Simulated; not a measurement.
Reactions of `CC1=C([SiH3])[Se]1`.

Isolated molecules relaxed with PBE0-D4/def2-TZVP; ΔE leaves out vibrations. CCSD(T)/CBS adds triple-zeta CCSD(T) − MP2 to the extrapolated MP2 energy (def2 sets, frozen cores). DFT in def2-TZVPP. def2 core potentials past Kr. For Ge, Se, Sn outer-core shells are correlated without core-valence functions, which leaves a few kJ/mol of doubt a bond. Scalar relativity is left out up to krypton. Each species was taken in one conformer, which may not be the lowest.

```csv
reaction,B2PLYP (eV),ωB97X-V (eV)
`CC1=C([SiH3])[Se]1` + `[CH3][AlH][OH]` → `[CH3][AlH][O][SiH3]` + `CC1=C[Se]1`,-0.73,-0.74
`CC1=C([SiH3])[Se]1` + `[OH][Ge][OH]` → `[OH][Ge][O][SiH3]` + `CC1=C[Se]1`,-0.71,-0.72
`CC1=C([SiH3])[Se]1` + `CCCO` → `CCCO[SiH3]` + `CC1=C[Se]1`,-0.52,-0.54
`CC1=C([SiH3])[Se]1` + `N=[CH][SnH3]` → `[SiH3]/N=[CH]\[SnH3]` + `CC1=C[Se]1`,0.06,0.05
`CC1=C([SiH3])[Se]1` + `CO[SiH2]C` → `CO[SiH2]C[SiH3]` + `CC1=C[Se]1`,0.40,0.32
```

Task: Give the CCSD(T)/CBS values in the same order. (An estimate is asked.)

Result: The calculation gave: -0.70, -0.69, -0.50, 0.07, 0.36 eV.

Largest T1 diagnostic: 0.015, for `[OH][Ge][OH]`.

Wall-clock times of runs on species here: PBE0-D4/def2-TZVP vibrational analysis (8 runs), 34 s to 3.6 min each. They ran on 2 to 4 threads of Arm Neoverse V1 or Arm Neoverse V2 (where recorded). Some shared hosts; development build.
